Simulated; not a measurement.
Input (B3LYP-D3(BJ)/def2-TZVP):

Input:
```yaml
crystal:
  periodic: [false, false, false]
  atoms:
    - {symbol: O, position_ang: [0.00838663, 0.04130980, -0.90357320]}
    - {symbol: O, position_ang: [0.07263338, 0.03420652, 0.75102808]}
    - {symbol: H, position_ang: [0.98928838, 0.27448674, -0.99938826]}
    - {symbol: O, position_ang: [-1.02192122, -0.32813887, 1.16588603]}
basis:
  gaussian:
    orbitals: def2-TZVP
hamiltonian:
  xc: b3lyp
  dispersion: d3bj
magnetization: {spin_polarized: true, initial_magnetization: 1}
relax: {f_tol: 0.002, max_steps: 150}
```

Output:

```
Functional definition: B3LYP
integrals: 0.02 GiB planned
497 factors; their error is unknown
mean field: 0.28 GiB planned
mean field evaluation 1: about -6148.9779 eV, gradient 3.9e1 eV
mean field evaluation 2: about -6099.3621 eV, gradient 1.0e2 eV
mean field evaluation 4: about -6153.2153 eV, gradient 1.6e1 eV
mean field evaluation 8: about -6154.0851 eV, gradient 2.5e-1 eV
mean field evaluation 16: about -6154.0994 eV, gradient 4.4e-3 eV
mean field -6154.09935131 eV, -226.1589797624 hartree, gradient 3.3e-5 eV, S^2 0.788257; 2 other end points of the search recorded, 0 dependent functions left out
the calculation of the forces begins
reference -6154.09951912 eV, -226.1589859292 hartree; 13, 12 occupied and 86, 87 virtual orbitals, 497 factors
relax step   1: F+E_penalty+E_count = -6154.14842324 eV  Δ(F+E_penalty+E_count) = +0.000e0 eV  max|allowed force component| = 2.180e0 eV/Å  Δτ_max = 0.0000 Å  (60 SCF iters, accepted)
these checks for a lower state are left out or cut short: starts, cluster_reference, orbital_swaps, neighbouring_geometries, increment
integrals: 0.02 GiB planned
497 factors; their error is unknown
mean field: 0.28 GiB planned
mean field evaluation 32: about -6154.1701 eV, gradient 2.3e-1 eV
mean field -6154.17034154 eV, -226.1615886051 hartree, gradient 1.2e-5 eV, S^2 0.773544; 0 other end points of the search recorded, 0 dependent functions left out
the calculation of the forces begins
reference -6154.17050937 eV, -226.1615947729 hartree; 13, 12 occupied and 86, 87 virtual orbitals, 497 factors
relax step   2: F+E_penalty+E_count = -6154.21845567 eV  Δ(F+E_penalty+E_count) = -7.003e-2 eV  max|allowed force component| = 5.514e-1 eV/Å  Δτ_max = 0.0360 Å  (51 SCF iters, accepted)
these checks for a lower state are left out or cut short: starts, cluster_reference, orbital_swaps, neighbouring_geometries, increment
integrals: 0.02 GiB planned
497 factors; their error is unknown
mean field: 0.28 GiB planned
mean field -6154.19549930 eV, -226.1625131356 hartree, gradient 7.5e-5 eV, S^2 0.762526; 0 other end points of the search recorded, 0 dependent functions left out
the calculation of the forces begins
reference -6154.19566632 eV, -226.1625192735 hartree; 13, 12 occupied and 86, 87 virtual orbitals, 497 factors
relax step   3: F+E_penalty+E_count = -6154.24324438 eV  Δ(F+E_penalty+E_count) = -2.479e-2 eV  max|allowed force component| = 4.761e-1 eV/Å  Δτ_max = 0.0267 Å  (46 SCF iters, accepted)
these checks for a lower state are left out or cut short: starts, cluster_reference, orbital_swaps, neighbouring_geometries, increment
integrals: 0.02 GiB planned
497 factors; their error is unknown
mean field: 0.28 GiB planned
mean field -6154.20554574 eV, -226.1628823354 hartree, gradient 1.4e-5 eV, S^2 0.757959; 0 other end points of the search recorded, 0 dependent functions left out
the calculation of the forces begins
reference -6154.20571270 eV, -226.1628884711 hartree; 13, 12 occupied and 86, 87 virtual orbitals, 497 factors
relax step   4: F+E_penalty+E_count = -6154.25310568 eV  Δ(F+E_penalty+E_count) = -9.861e-3 eV  max|allowed force component| = 2.892e-1 eV/Å  Δτ_max = 0.0231 Å  (45 SCF iters, accepted)
these checks for a lower state are left out or cut short: starts, cluster_reference, orbital_swaps, neighbouring_geometries, increment
integrals: 0.02 GiB planned
497 factors; their error is unknown
mean field: 0.28 GiB planned
mean field -6154.20680225 eV, -226.1629285114 hartree, gradient 8.0e-6 eV, S^2 0.757535; 0 other end points of the search recorded, 0 dependent functions left out
the calculation of the forces begins
reference -6154.20696952 eV, -226.1629346587 hartree; 13, 12 occupied and 86, 87 virtual orbitals, 497 factors
relax step   5: F+E_penalty+E_count = -6154.25430943 eV  Δ(F+E_penalty+E_count) = -1.204e-3 eV  max|allowed force component| = 1.622e-2 eV/Å  Δτ_max = 0.0062 Å  (45 SCF iters, accepted)
these checks for a lower state are left out or cut short: starts, cluster_reference, orbital_swaps, neighbouring_geometries, increment
integrals: 0.02 GiB planned
497 factors; their error is unknown
mean field: 0.28 GiB planned
mean field evaluation 64: about -6154.2068 eV, gradient 9.4e-5 eV
mean field -6154.20681815 eV, -226.1629290958 hartree, gradient 2.3e-5 eV, S^2 0.757607; 0 other end points of the search recorded, 0 dependent functions left out
the calculation of the forces begins
reference -6154.20698538 eV, -226.1629352412 hartree; 13, 12 occupied and 86, 87 virtual orbitals, 497 factors
relax step   6: F+E_penalty+E_count = -6154.25433591 eV  Δ(F+E_penalty+E_count) = -2.648e-5 eV  max|allowed force component| = 1.770e-2 eV/Å  Δτ_max = 0.0056 Å  (44 SCF iters, accepted)
these checks for a lower state are left out or cut short: starts, cluster_reference, orbital_swaps, neighbouring_geometries, increment
integrals: 0.02 GiB planned
497 factors; their error is unknown
mean field: 0.28 GiB planned
mean field -6154.20683729 eV, -226.1629297992 hartree, gradient 2.0e-5 eV, S^2 0.757575; 0 other end points of the search recorded, 0 dependent functions left out
the calculation of the forces begins
reference -6154.20700453 eV, -226.1629359453 hartree; 13, 12 occupied and 86, 87 virtual orbitals, 497 factors
relax step   7: F+E_penalty+E_count = -6154.25434754 eV  Δ(F+E_penalty+E_count) = -1.163e-5 eV  max|allowed force component| = 2.066e-3 eV/Å  Δτ_max = 0.0008 Å  (46 SCF iters, accepted)
these checks for a lower state are left out or cut short: starts, cluster_reference, orbital_swaps, neighbouring_geometries, increment
integrals: 0.02 GiB planned
497 factors; their error is unknown
mean field: 0.28 GiB planned
mean field -6154.20683668 eV, -226.1629297768 hartree, gradient 2.0e-5 eV, S^2 0.757574; 0 other end points of the search recorded, 0 dependent functions left out
the calculation of the forces begins
reference -6154.20700392 eV, -226.1629359228 hartree; 13, 12 occupied and 86, 87 virtual orbitals, 497 factors
relax step   8: F+E_penalty+E_count = -6154.25434789 eV  Δ(F+E_penalty+E_count) = -3.473e-7 eV  max|allowed force component| = 2.472e-4 eV/Å  Δτ_max = 0.0002 Å  (47 SCF iters, accepted)
integrals: 0.02 GiB planned
497 factors; their error is unknown
mean field: 0.28 GiB planned
mean field evaluation 96: about -6154.1958 eV, gradient 1.5e-1 eV
mean field -6154.20683668 eV, -226.1629297768 hartree, gradient 2.0e-5 eV, S^2 0.757574; 1 other end points of the search recorded, 0 dependent functions left out
the calculation of the forces begins
reference -6154.20700392 eV, -226.1629359228 hartree; 13, 12 occupied and 86, 87 virtual orbitals, 497 factors
Total energy: -6154.25451513 eV, -226.1646819276 hartree
Atom 0 at     0.037045     0.026584    -0.841719 Å, force    -0.000000    -0.000014    -0.000220 eV/Å
Atom 1 at     0.076213     0.012142     0.704150 Å, force     0.000059    -0.000000    -0.000147 eV/Å
Atom 2 at     0.958802     0.291041    -1.004223 Å, force     0.000061     0.000036     0.000120 eV/Å
Atom 3 at    -1.023673    -0.307903     1.155745 Å, force    -0.000120    -0.000021     0.000247 eV/Å
Dipole moment:     0.425052     0.122129    -0.084677 e Å
```
